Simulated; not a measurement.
`NC[S][AlH2]` + H–F → `FC[S][AlH2]` + NH₃ at 700 K and 1 bar (substitution at a C–N bond).

Program: an electronic-structure code. Geometries: PBE0-D4/def2-TZVP. ΔE: electronic, gas phase. CCSD(T)/CBS is the MP2 limit (def2-TZVPP, def2-QZVPP) plus CCSD(T) − MP2 in def2-TZVPP, frozen cores. This one scheme is used for every species. Each species was taken in one conformer, which may not be the lowest. Close contacts that the SMILES don't draw, and that count in the energies: Al···F 2.00 Å in `FC[S][AlH2]`.

```csv
species,CCSD(T)/CBS energy (Eh),H − E (kJ/mol),S (J/(mol·K))
`NC[S][AlH2]`,-736.16822,258.7,449.5
H–F,-100.39570,45.2,198.5
`FC[S][AlH2]`,-780.05455,184.1,415.0
NH₃,-56.50880,116.9,226.5
```

H − E and S are ideal-gas, rigid-rotor, harmonic terms from PBE0-D4/def2-TZVP, for one conformer and one mirror image of each species. 1 Eh = 2625.50 kJ/mol, R = 8.31446 J/(mol·K).

Question: By hand: ΔE, ΔH, ΔS and ΔG.

Answer: ΔE = (-780.05455) + (-56.50880) − (-736.16822) − (-100.39570) = 0.00057 Eh = 1.5 kJ/mol. Δ(H − E) = 184.1 + 116.9 − 258.7 − 45.2 = -2.9, so ΔH = -1.4 kJ/mol. ΔS = 415.0 + 226.5 − 449.5 − 198.5 = -6.5 J/(mol·K). ΔG = -1.4 − 700 × (-6.5)/1000 = 3.1 kJ/mol.

Question: By hand: the equilibrium constant, and the temperature at which ΔG would vanish if ΔH and ΔS stayed fixed.

Answer: log₁₀ K = −ΔG/(RT ln 10) = -0.2. ΔG = 0 at ΔH/ΔS = 215 K, though so small a ΔH makes that figure unsure.

TΔS isn't small against ΔH here. The sign of ΔG lies within the doubt. A doubt of 5 kJ/mol in ΔE shifts log₁₀ K by 0.4 here. Other conformers and mirror images would add mixing entropy, several J/(mol·K) or more a flexible species. Modes under 60 cm⁻¹, often nearly free rotors, make the harmonic entropy too high. These are equilibria of isolated gas molecules and say nothing of rates. Largest T1 diagnostic: 0.012 (customary marks: 0.02 for closed shells, 0.045 for open ones).

Wall-clock times of runs on species here (2 to 10 atoms): PBE0-D4/def2-TZVPP single point (4 runs), 0.15 to 4 s each; CCSD(T)/def2-QZVPP single point (2 runs), 0.75 to 10 s each; PBE0-D4/def2-TZVP relaxation (4 runs), 0.76 to 71 s each; CCSD(T)/def2-TZVPP single point (4 runs), 0.25 s to 3.7 min each; MP2/def2-QZVPP single point (2 runs), 7 to 37 s each; PBE0-D4/def2-TZVP vibrational analysis (4 runs), 1.2 s to 3.1 min each. They ran on 2 threads of various AMD EPYC and Intel Xeon processors (where recorded). Some hosts were shared, and the program was a development build.
